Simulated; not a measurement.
Reactions of ClH8NSi3 (`[SiH3]N[SiH2][SiH2]Cl`).

Computed with an electronic-structure code on PBE0-D4/def2-TZVP structures; ΔE is electronic, products minus reactants. CCSD(T)/CBS is the MP2 limit (def2-TZVPP, def2-QZVPP) plus CCSD(T) − MP2 in def2-TZVPP, frozen cores. This one scheme is used for every species. DFT in def2-TZVPP. Elements past krypton have def2 core potentials. For Te outer-core shells are correlated without core-valence functions, which leaves a few kJ/mol of doubt a bond. Each species was taken in one conformer, which may not be the lowest.

| reaction | ωB97M-V (kcal/mol) | CCSD/CBS(def2) (kcal/mol) |
| --- | --- | --- |
| `[SiH3]N[SiH2][SiH2]Cl` + `C[SiH](S)Cl` → `C[SiH](Cl)S[SiH2]Cl` + `[SiH3]N[SiH3]` | -18.0 | -17.5 |
| `[SiH3]N[SiH2][SiH2]Cl` + `O[SiH](O)[SiH3]` → `O[SiH]([SiH3])O[SiH3]` + `N[SiH2][SiH2]Cl` | -11.0 | -11.8 |
| `[SiH3]N[SiH2][SiH2]Cl` + `ClC[TeH]` → `[SiH3][Te]CCl` + `N[SiH2][SiH2]Cl` | -0.4 | -1.1 |
| `[SiH3]N[SiH2][SiH2]Cl` + `N[SiH2]N` → `N[SiH2]N[SiH2]Cl` + `[SiH3]N[SiH3]` | -19.5 | -19.3 |
| `[SiH3]N[SiH2][SiH2]Cl` + `BN[SiH2][SiH3]` → `BN([SiH2][SiH3])[SiH2]Cl` + `[SiH3]N[SiH3]` | -15.1 | -14.9 |
| `[SiH3]N[SiH2][SiH2]Cl` + `C#C[SiH2]S` → `C#C[SiH2]S[SiH3]` + `N[SiH2][SiH2]Cl` | -2.7 | -2.4 |
| `[SiH3]N[SiH2][SiH2]Cl` + H–F → `F[SiH2]N[SiH3]` + `[SiH3]Cl` | -39.3 | -38.9 |
| `[SiH3]N[SiH2][SiH2]Cl` + `O[SiH2][SiH3]` → `[SiH3]O[SiH2][SiH3]` + `N[SiH2][SiH2]Cl` | -12.0 | -12.9 |
| `[SiH3]N[SiH2][SiH2]Cl` + `N[SiH](Cl)Cl` → `[SiH3]N[SiH](Cl)Cl` + `N[SiH2][SiH2]Cl` | 0.1 | -0.2 |
| `[SiH3]N[SiH2][SiH2]Cl` + `N[SiH](O)F` → `O[SiH](F)N[SiH3]` + `N[SiH2][SiH2]Cl` | 0.3 | 0.2 |

(1) Give the CCSD(T)/CBS values in the same order. (An estimate is asked.)

Largest T1 diagnostic: 0.013, for `BN[SiH2][SiH3]`.

## Answers

(1) The program gave: -17.7, -11.3, -1.5, -18.9, -14.9, -2.8, -37.7, -12.3, -0.1, 0.4 kcal/mol.

Wall times of runs on species here (2 to 15 atoms): PBE0-D4/def2-TZVPP single point (24 runs), 0.15 to 10 s each on 2 to 4 threads, plus one NVIDIA H100 GPU for 2 of the runs; PBE0-D4/def2-TZVP vibrational analysis (19 runs), 1.2 s to 4 min each on 2 to 4 threads, plus one NVIDIA H100 GPU for 3 of the runs. They ran on various AMD EPYC, Arm Neoverse and Intel Xeon processors (where recorded). Some hosts and some GPUs were shared, and the program was a development build.
